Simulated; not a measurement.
Species: C2H6BrGaO2, net charge 0, singlet state. SMILES: [O](C)[Ga]([O]C)[Br]

Atoms: C1, O2, Ga3, Br4, O5, C6, H7, H8, H9, H10, H11, H12. Bonds: C1-O2, C1-H7, C1-H8, C1-H9, O2-Ga3, Ga3-Br4, Ga3-O5, O5-C6, C6-H10, C6-H11, C6-H12.

Optimised bond lengths (Å) and angles (degrees) at several levels: HF/def2-TZVP with the program; SVWN5/def2-TZVP with the program; PBE/def2-TZVP with the program; r2SCAN/def2-TZVP with the program; B3LYP-D3(BJ)/def2-TZVP with the program; PBE0/def2-TZVP with the program; wB97X-V/def2-TZVP with the program.

```csv
coordinate,HF/def2-TZVP,SVWN5/def2-TZVP,PBE/def2-TZVP,r2SCAN/def2-TZVP,B3LYP-D3(BJ)/def2-TZVP,PBE0/def2-TZVP,wB97X-V/def2-TZVP
C1-O2,1.395,1.405,1.428,1.421,1.421,1.409,1.419
C1-H7,1.085,1.105,1.102,1.094,___,1.094,1.095
C1-H9,1.086,1.108,1.103,1.096,___,1.096,1.097
O2-Ga3,1.743,1.751,1.784,1.762,___,1.760,1.758
Ga3-Br4,2.296,2.263,2.306,2.282,___,2.283,2.276
Ga3-O5,1.743,1.751,1.784,1.762,___,1.760,1.758
O5-C6,1.395,1.405,1.428,1.421,1.421,1.409,1.419
O2-C1-H7,109.6,109.5,109.1,109.1,109.1,109.4,109.2
O2-C1-H9,112.8,113.3,113.4,113.1,113.1,113.3,113.0
H7-C1-H8,108.3,108.2,108.5,108.6,108.6,108.3,108.6
H7-C1-H9,108.2,108.1,108.3,108.5,108.4,108.2,108.4
C1-O2-Ga3,130.8,121.5,122.6,123.5,124.3,124.4,124.3
```

Some entries are withheld; supply them.


- C1-H7, B3LYP-D3(BJ)/def2-TZVP: 1.093
- C1-H9, B3LYP-D3(BJ)/def2-TZVP: 1.094
- O2-Ga3, B3LYP-D3(BJ)/def2-TZVP: 1.769
- Ga3-Br4, B3LYP-D3(BJ)/def2-TZVP: 2.300
- Ga3-O5, B3LYP-D3(BJ)/def2-TZVP: 1.769
